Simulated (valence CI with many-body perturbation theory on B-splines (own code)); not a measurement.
The numbers below are computed, except where a source is named.
**Cn LXXXII: what each term of the Hamiltonian does**

Method: relativistic CI+MBPT: three valence electrons over a frozen Dirac-Fock core [Ar] 3d10, a basis of 11 s, 11 p, 9 d, 7 f, 5 g, 2 h, 1 i functions for each j, with the one-electron correlation potential Σ1, the two-electron term Σ2, the three-electron term Σ3, Breit, model QED; selected CI, second order for the rest (own B-spline code, finite nucleus).

No measured spectrum was set against this ion. As an estimate, large intervals hold to a few tenths of a per cent, small ones and those within an open d or f shell to about a per cent. The start configuration was taken from a lighter ion of the sequence.

Each rung adds one term. CI alone is the Dirac-Coulomb CI over the frozen core; QED comes last and gives the full result, which names the levels. Energies are above (4s^2 4p1/2) J=1/2 on the same rung, in × 10³ cm⁻¹.

Levels are named by their leading jj configuration (3d3/2^4 stands for four electrons in 3d with j = 3/2), which in mixed levels can hold well under half, so a name can repeat and another be missing. Letters in brackets count levels of one name in rising energy.

```
                     Level  CI alone    + Σ1    + Σ2    + Σ3  + Breit    Full
        (4s 4p1/2^2) J=1/2    1699.0  1696.3  1695.4  1695.5   1748.3  1699.7
        (4s^2 4p3/2) J=3/2    7854.3  7861.8  7865.2  7865.2   7781.3  7781.0
(4s 4p1/2 4p3/2) J=3/2 [a]    9332.1  9336.9  9345.2  9345.5   9313.0  9264.5
    (4s 4p1/2 4p3/2) J=5/2    9470.1  9475.0  9479.8  9480.0   9444.2  9395.7
(4s 4p1/2 4p3/2) J=3/2 [b]    9630.9  9635.7  9635.7  9635.8   9599.8  9552.6
    (4s 4p1/2 4p3/2) J=1/2    9658.2  9663.1  9659.6  9659.8   9626.9  9578.4
        (4s^2 4d3/2) J=3/2     10376   10380   10374   10374    10289   10270
     (4p1/2^2 4p3/2) J=3/2     11325   11327   11325   11325    11341   11246
(4s 4p1/2 4d3/2) J=3/2 [a]     11718   11719   11725   11725    11692   11626
        (4s^2 4d5/2) J=5/2     11757   11763   11760   11760    11653   11638
    (4s 4p1/2 4d3/2) J=5/2     11854   11855   11858   11859    11821   11756
    (4s 4p1/2 4d3/2) J=1/2     12048   12049   12043   12043    12009   11944
(4s 4p1/2 4d3/2) J=3/2 [b]     12090   12091   12085   12085    12051   11985
(4s 4p1/2 4d5/2) J=5/2 [a]     13248   13252   13253   13253    13198   13136
    (4s 4p1/2 4d5/2) J=7/2     13363   13366   13365   13366    13306   13243
(4s 4p1/2 4d5/2) J=5/2 [b]     13443   13446   13444   13444    13388   13325
    (4s 4p1/2 4d5/2) J=3/2     13463   13466   13462   13462    13408   13345
     (4p1/2^2 4d3/2) J=3/2     13662   13660   13659   13659    13678   13564
        (4s^2 4f5/2) J=5/2     14244   14249   14246   14245    14129   14111
        (4s^2 4f7/2) J=7/2     14711   14718   14714   14713    14584   14567
     (4p1/2^2 4d5/2) J=5/2     15177   15178   15172   15172    15167   15057
(4s 4p1/2 4f5/2) J=5/2 [a]     15714   15716   15718   15717    15653   15586
    (4s 4p1/2 4f5/2) J=7/2     15835   15837   15835   15835    15766   15700
(4s 4p1/2 4f5/2) J=5/2 [b]     15899   15902   15899   15899    15834   15768
    (4s 4p1/2 4f5/2) J=3/2     15903   15906   15902   15902    15839   15772
(4s 4p1/2 4f7/2) J=7/2 [a]     16208   16212   16214   16213    16135   16070
    (4s 4p1/2 4f7/2) J=9/2     16330   16335   16333   16332    16250   16185
(4s 4p1/2 4f7/2) J=7/2 [b]     16363   16367   16365   16364    16285   16220
    (4s 4p1/2 4f7/2) J=5/2     16384   16388   16384   16384    16309   16243
        (4s 4p3/2^2) J=5/2     17260   17272   17281   17282    17163   17114
        (4s 4p3/2^2) J=1/2     17501   17513   17517   17517    17401   17352
```

(1) How does the ionisation energy move along the ladder, and which term matters most?

## Answers

(1) CI alone 7783.9, + Σ1 7786.7, + Σ2 7787.2, + Σ3 7787.1, + Breit 7769.3, + QED 7767.5 eV. The largest step is Breit, -17.8 eV.

The run behind this needed 3.1 min of wall time on one thread of Intel Xeon Platinum 8488C (Sapphire Rapids). The host was shared with other jobs, which can slow a run.
